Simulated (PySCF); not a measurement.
Electrostatic solvation of a mixed set.

Computed with PySCF at PBE0/pcSseg-1, non-relativistic, each on one gas-phase PBE0-D3(BJ)/def2-SVP geometry that isn't relaxed in the solvent. The solvent is an IEF-PCM continuum (cavity from Bondi-type radii × 1.2). The model holds no explicit solvent molecules, cavitation or dispersion. Spin–orbit coupling is left out although an atom past zinc is present.

Task: Order them by E(solvent) − E(gas) in chloroform (ε = 4.711), most negative first (kJ/mol).
A. `[PH2:1][CH2:2]/[P:3]=[P:4]\[C:5]1=[CH:6][CH2:7][CH2:8][CH2:9]1` with H–P1–C2–P3 52° and -42°, P1–C2–P3–P4 -95°, P3–P4–C5–C6 -77°, C5–C6–C7–C8 -15°, C6–C7–C8–C9 25°, C7–C8–C9–C5 -25°, P4–C5–C9–C8 -171°
B. `[CH3:1][CH2:2][C:3]1=[CH:4][CH2:5][P@@H:6](=[Se:7])[CH2:8]1` with C1–C2–C3–C4 -119°, C3–C4–C5–P6 17°, C4–C5–P6–Se7 -152°, C5–P6–C8–C3 23°, C2–C3–C8–P6 163°
C. `[BH2:1][S:2][C:3]([F:4])([F:5])[F:6]` with H–B1–S2–C3 180° and 0°

Result: B (-24.6), A (-12.7), C (-2.6).

```csv
SMILES,charge,ΔE (kJ/mol),polarisation term (kJ/mol),HOMO shift (eV),dipole gas (D),dipole solvent (D),atoms
CCC1=CC[P@@H](=[Se])C1,0,-24.6,-29.2,-0.28,4.95,6.35,19
PC/P=P\C1=CCCC1,0,-12.7,-14.4,+0.09,2.39,3.01,20
BSC(F)(F)F,0,-2.6,-2.8,+0.12,0.92,1.08,8
```

The polarisation term is half the interaction of the solute with the induced surface charges.

Time and hardware: 6 timed runs behind this (PBE0/pcSseg-1 NMR shielding; inputs of 8 to 20 atoms) needed 11 to 88 s of wall time each (median 48 s), on one thread of Arm Neoverse V1 (where recorded). Some hosts were shared, so the times are rough.
